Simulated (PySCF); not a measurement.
Predicted microwave data (PBE0-D3(BJ)/def2-SVP geometry optimisation, gas phase (PySCF 2.14.0)) for one isomer of C5H5B:

```
Rotational constants : A = 16113, B = 1346, C = 1252 MHz
Dipole components    : |μa| = 1.47 D, |μb| = 1.29 D, |μc| = 0.04 D
Inertial defect      : -3.17 u·Å²
κ                    : -0.99
```

Task: Which structure is it? (One computed conformer of each.)
A. `C#CBC#CC`
B. `BC#CC#CC`

Result: A. It is C#CBC#CC, a near-prolate asymmetric top. The candidates at the same level (rigid rotor, commonest isotopes):

| SMILES | A (MHz) | B (MHz) | C (MHz) | μa (D) | μb (D) | μc (D) | Δ (u·Å²) | point group | rotor |
| --- | --- | --- | --- | --- | --- | --- | --- | --- | --- |
| C#CBC#CC | 16113 | 1346 | 1252 | 1.47 | 1.29 | 0.04 | -3.17 | – | near-prolate asymmetric top |
| BC#CC#CC | 93518 | 1156 | 1150 | 3.18 | 0.03 | 0.02 | -3.19 | near Cs | – |

`BC#CC#CC` has A 480 % too high. No structure here is proved a minimum.

Time and hardware: of two timed runs behind this (PBE0-D3(BJ)/def2-SVP geometry optimisation; inputs of 11 atoms), the shorter took 21 s of wall time and the longer 27 s, on one thread of Arm Neoverse V1. The hosts were shared with other jobs, which can slow a run.
